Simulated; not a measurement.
Values are calculated unless marked as measured or tabulated.
Species: Nb7+. Configuration: [Ar] 3d10 4s2 4p4.

Level of theory: scalar-relativistic Kohn-Sham, PBE, spin-unpolarised, spherical densities, point nucleus (a radial shooting solver on a logarithmic mesh with Libxc functionals).

Energy parts (eV):
| part | energy |
|---|---|
| total | -103580.668 |
| kinetic | 106666.729 |
| electron-nucleus | -245859.611 |
| Hartree | 38748.001 |
| exchange-correlation | -3135.786 |

Orbitals (lengths in bohr, moments of r in powers of bohr; <r^-3> diverges for s and p1/2; r(max) is where P^2 peaks):
[
 {"orbital": "1s", "occ.": "2", "eigenvalue (eV)": "-18919.73", "r(max)": "0.02349", "<r>": "0.03609", "<r^-3>": "-", "<r^4>": "7.987e-06"},
 {"orbital": "2s", "occ.": "2", "eigenvalue (eV)": "-2741.355", "r(max)": "0.1332", "<r>": "0.1580", "<r^-3>": "-", "<r^4>": "0.001492"},
 {"orbital": "2p", "occ.": "6", "eigenvalue (eV)": "-2459.728", "r(max)": "0.1064", "<r>": "0.1377", "<r^-3>": "2347", "<r^4>": "0.001070"},
 {"orbital": "3s", "occ.": "2", "eigenvalue (eV)": "-547.0440", "r(max)": "0.3952", "<r>": "0.4423", "<r^-3>": "-", "<r^4>": "0.07786"},
 {"orbital": "3p", "occ.": "6", "eigenvalue (eV)": "-454.9066", "r(max)": "0.3888", "<r>": "0.4446", "<r^-3>": "386.0", "<r^4>": "0.08635"},
 {"orbital": "3d", "occ.": "10", "eigenvalue (eV)": "-304.4613", "r(max)": "0.3337", "<r>": "0.4303", "<r^-3>": "50.98", "<r^4>": "0.09618"},
 {"orbital": "4s", "occ.": "2", "eigenvalue (eV)": "-156.5038", "r(max)": "1.002", "<r>": "1.088", "<r^-3>": "-", "<r^4>": "2.560"},
 {"orbital": "4p", "occ.": "4", "eigenvalue (eV)": "-130.1282", "r(max)": "1.070", "<r>": "1.172", "<r^-3>": "66.43", "<r^4>": "3.550"}
]

The highest occupied level is 4p at -130.13 eV. Summed over all electrons, <r^2> = 13.12 bohr^2, which gives a Langevin (diamagnetic) susceptibility term of -10.4 x 10^-6 cm^3/mol. For comparison, the ionisation energy in NIST's Atomic Spectra Database is 136 eV (theoretical). In exact Kohn-Sham theory the highest level is minus the ionisation energy, but local and semilocal functionals leave it too shallow, through self-interaction and a potential that decays too fast; potentials with the right tail come closer. The density falls to 0.001 e/bohr^3 at r = 2.52 bohr.

Beside tabulated values, note that spin-unpolarised runs miss the spin-polarisation part of the exchange energy of open shells.

Time and hardware: the calculation behind this took 0.13 s on one thread (processor not recorded).
